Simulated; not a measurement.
Reactions of CH$_{6}$NSbSi, SMILES `C=N[SiH2][SbH2]`.

Calculated with an electronic-structure code (gas phase, PBE0-D4/def2-TZVP geometries, no zero-point term in ΔE). CCSD(T)/CBS adds triple-zeta CCSD(T) − MP2 to the extrapolated MP2 energy (def2 sets, frozen cores). This one scheme is used for every species, atoms too. Functionals use def2-TZVPP. B3LYP here is the variant with VWN-RPA as its local correlation; programs differ in this. No spin–orbit coupling; open shells (•) take unrestricted orbitals. Spin–orbit coupling would lower the free atoms: a little for C, Si. def2 core potentials past Kr. Bonds to Br, Sb are less sure, by a few kJ/mol each and by 10 to 20 or more in all where they break to atoms, as the def2 sets lack core-valence functions. Scalar relativity is left out up to krypton. One conformer a species, not always the lowest.

```json
{"reaction": "`C=N[SiH2][SbH2]` → C• + 6 H• + N• + Sb• + Si•", "HF/CBS(def2) (kcal/mol)": "513.6", "B3LYP-D4 (kcal/mol)": "756.8", "r2SCAN-D4 (kcal/mol)": "747.1", "ωB97X-V (kcal/mol)": "758.2"}
{"reaction": "`C=N[SiH2][SbH2]` + NH₃ → `N[SiH2][SbH2]` + `C=N`", "HF/CBS(def2) (kcal/mol)": "-2.3", "B3LYP-D4 (kcal/mol)": "0.4", "r2SCAN-D4 (kcal/mol)": "0.6", "ωB97X-V (kcal/mol)": "-0.8"}
{"reaction": "`C=N[SiH2][SbH2]` + `O[SiH3]` → `C=N[SiH2]O[SiH3]` + `[SbH3]`", "HF/CBS(def2) (kcal/mol)": "-28.7", "B3LYP-D4 (kcal/mol)": "-21.2", "r2SCAN-D4 (kcal/mol)": "-19.8", "ωB97X-V (kcal/mol)": "-21.5"}
{"reaction": "`C=N[SiH2][SbH2]` + H–F → `C=N[SiH2]F` + `[SbH3]`", "HF/CBS(def2) (kcal/mol)": "-35.9", "B3LYP-D4 (kcal/mol)": "-27.0", "r2SCAN-D4 (kcal/mol)": "-26.7", "ωB97X-V (kcal/mol)": "-28.1"}
{"reaction": "`C=N[SiH2][SbH2]` + HBr → `C=N[SiH2]Br` + `[SbH3]`", "HF/CBS(def2) (kcal/mol)": "-19.7", "B3LYP-D4 (kcal/mol)": "-13.6", "r2SCAN-D4 (kcal/mol)": "-13.8", "ωB97X-V (kcal/mol)": "-15.1"}
{"reaction": "`C=N[SiH2][SbH2]` + `B1CN1` → `C=N[SiH2]N1BC1` + `[SbH3]`", "HF/CBS(def2) (kcal/mol)": "-16.5", "B3LYP-D4 (kcal/mol)": "-11.0", "r2SCAN-D4 (kcal/mol)": "-10.2", "ωB97X-V (kcal/mol)": "-11.3"}
```

**Question.** Give the CCSD(T)/CBS values in the same order. (Best estimate.)

**Answer.** The program gave: 751.0, -0.1, -19.8, -24.9, -13.7, -10.2 kcal/mol.

Largest T1 diagnostic: 0.014, for `C=N[SiH2][SbH2]`.

Wall times of runs on species here (2 to 13 atoms): PBE0-D4/def2-TZVPP single point (13 runs), 0.15 to 3.7 s each; B3LYP-D4/def2-TZVPP single point (13 runs), 0.25 to 6 s each; r2SCAN-D4/def2-TZVPP single point (13 runs), 0.5 to 6.5 s each; CCSD(T)/def2-TZVPP single point (13 runs), 0.25 s to 6.5 min each; PBE0-D4/def2-TZVP relaxation (13 runs), 0.76 s to 3.2 min each; PBE0-D4/def2-TZVP vibrational analysis (11 runs), 1.2 s to 2.5 min each. They ran on 2 to 4 threads of various AMD EPYC, Arm Neoverse and Intel Xeon processors (where recorded). Some hosts were shared with other jobs. The program was a development build.
